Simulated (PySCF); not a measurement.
- σ from GIAO-PBE0/pcSseg-1
- geometry from GFN2-xTB
- program: PySCF 2.14.0 with density-fitted response routines
- one averaged value for each set of equivalent atoms, relativity neglected, isolated molecule, one computed conformer

Scale: TMS for 1H (σ = 31.72 ppm) and 13C (σ = 186.93 ppm) (reference shieldings calculated alike). Shifts are as computed. Against solution values, carbons near 30 ppm lie about +3 ppm off and those near 130 ppm about +5 ppm. Of 1211 compounds with measured shifts, 218 miss one by over three times the rms of a fit or turn the order of signals round; such compounds aren't used in these exercises. OH and NH positions are gas-phase values without hydrogen bonding to other molecules.

(1) Order these molecules by the shift of their most deshielded carbon-bound hydrogen, lowest δ first.
A. Cc1cc(C#N)ccp1
B. CC/C(=C/C[SiH3])CCF
C. C#CP=C=C(C)[SiH3]
D. C=C/C=N/N

(2) Order these molecules by the shift of their most shielded carbon, lowest δ first.
A. Cc1cc(C#N)ccp1
B. C#CP=C=C(C)[SiH3]
C. C=C/C=N/N
D. CC/C(=C/C[SiH3])CCF

(3) How many 13C and 1H signals does each give (equivalence by symmetry and fast rotation, but not about amide C–N or C=N bonds)? `C=C/C=N/N`, `CC/C(=C/C[SiH3])CCF`, `Cc1cc(C#N)ccp1`, `C#CP=C=C(C)[SiH3]`, `C/C=C\[SiH]1[SiH2][SiH2][SiH2]1`

Results:

(1) C (2.71 ppm, hydrogen on a terminal alkyne carbon), B (5.69 ppm, hydrogen on an alkene CH), D (7.22 ppm, hydrogen on a C=N carbon), A (9.23 ppm, hydrogen on an aromatic CH).

(2) D (14.1 ppm, allylic sp3 CH2 bonded to Si), B (21.8 ppm, allylic methyl carbon), A (27.5 ppm, methyl carbon on an aromatic ring), C (121.0 ppm, terminal =CH2 carbon).

(3) C=C/C=N/N: 3 C, 5 H; CC/C(=C/C[SiH3])CCF: 7 C, 7 H; Cc1cc(C#N)ccp1: 7 C, 4 H; C#CP=C=C(C)[SiH3]: 5 C, 3 H; C/C=C\[SiH]1[SiH2][SiH2][SiH2]1: 3 C, 8 H.

Run times: 5 timed runs behind this (PBE0/pcSseg-1 NMR shielding; inputs of 11 to 24 atoms) needed 22 s to 2.5 min of wall time each (median 60 s), on one thread of Arm Neoverse V1 or Intel Xeon at 2.5 GHz (where recorded). Some hosts were shared with other jobs, which can slow a run.
